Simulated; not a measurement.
# A small benchmark: atomisation enthalpy at 298 K

10 molecules with nitrogen; the atomisation enthalpy at 298 K in kJ/mol, computed less measured. Shapes, held fixed at every level: PBE0-D4/def2-TZVP. Flexible molecules stand in one conformer, not always the lowest. Thermal terms are harmonic and unscaled (PBE0-D4/def2-TZVP); the spin-orbit lowering of the free atoms is taken from their spectra. Programs: an electronic-structure code. Measured values: Active Thermochemical Tables, CRC Handbook of Chemistry and Physics.

Levels: A = wB97X-V/def2-TZVPP; B = CCSD(T)/def2-SVP; C = CCSD(T)/def2-TZVPP.

```json
{"molecule": "HNO3 (peroxynitrous acid)", "from tabulated heats": "1451", "A": "+16", "B": "-188", "C": "-89"}
{"molecule": "C2H3N (SMILES CC#N)", "from tabulated heats": "2486", "A": "-2", "B": "-126", "C": "-77"}
{"molecule": "C2H3N (isocyanomethane)", "from tabulated heats": "2397", "A": "-9", "B": "-134", "C": "-90"}
{"molecule": "C3H3NO (SMILES c1cocn1)", "from tabulated heats": "3542", "A": "+11", "B": "-189", "C": "-124"}
{"molecule": "C4H4N2 (succinonitrile)", "from tabulated heats": "4475", "A": "0", "B": "-227", "C": "-150"}
{"molecule": "C3H7N (cyclopropylamine)", "from tabulated heats": "4072", "A": "+16", "B": "-201", "C": "-113"}
{"molecule": "C4H7NO (2-methyloxazoline)", "from tabulated heats": "5246", "A": "+12", "B": "-264", "C": "-159"}
{"molecule": "C4H9NO (isobutyramide)", "from tabulated heats": "5834", "A": "+12", "B": "-276", "C": "-161"}
{"molecule": "C4H11N (diethylamine)", "from tabulated heats": "5810", "A": "+6", "B": "-264", "C": "-148"}
{"molecule": "C6H8N2 (SMILES N#CCCCCC#N)", "from tabulated heats": "6841", "A": "0", "B": "-316", "C": "-206"}
```

Problem. Sum up the errors.

Solution. 
```
             level                    kind  mean error  mean absolute error  worst case
wB97X-V/def2-TZVPP  range-separated hybrid        +6.2                  8.4        HNO3
  CCSD(T)/def2-SVP   coupled cluster or CI      -218.5                218.5      C6H8N2
CCSD(T)/def2-TZVPP   coupled cluster or CI      -131.7                131.7      C6H8N2
```

On this set wB97X-V/def2-TZVPP has the smallest mean absolute error and CCSD(T)/def2-SVP the largest. CCSD(T)/def2-SVP is too low in 10 of 10; CCSD(T)/def2-TZVPP is too low in 10 of 10. The tabulated value of C2H3N (isocyanomethane) is in doubt (older tables, estimates, or at odds with other calculations) and kept here. Over the 9 molecules whose values aren't doubted the mean absolute errors are A 8.3; B 227.9; C 136.3. For CCSD(T)/def2-SVP and CCSD(T)/def2-TZVPP the error grows with the size of the molecule. Correlated wave functions converge slowly with the basis. T1 is large for HNO3 (0.025), so single-reference values are less sure there. The set is small.

Wall-clock times with 5 to 16 atoms in the input: CCSD(T)/def2-SVP single point (10 runs), 0.4 to 11 s each on 2 to 4 threads, plus one NVIDIA H100 GPU for 2 of the runs; wB97X-V/def2-TZVPP single point (10 runs), 1.1 to 9 s each on 2 to 4 threads, plus one NVIDIA H100 GPU for 2 of the runs; CCSD(T)/def2-TZVPP single point (10 runs), 3.1 s to 18 min each on 2 to 4 threads, plus one NVIDIA H100 GPU for 2 of the runs; PBE0-D4/def2-TZVP vibrational analysis (10 runs), 11 s to 4 min each on 2 to 4 threads, plus one NVIDIA H100 GPU for 2 of the runs. They ran on 2 to 4 threads of various AMD EPYC, Arm Neoverse and Intel Xeon processors (where recorded), plus one NVIDIA H100 GPU for 8 of the runs. Each time covers all that its run computed. Some hosts and some GPUs were shared, so the times are rough. The program was a development build.
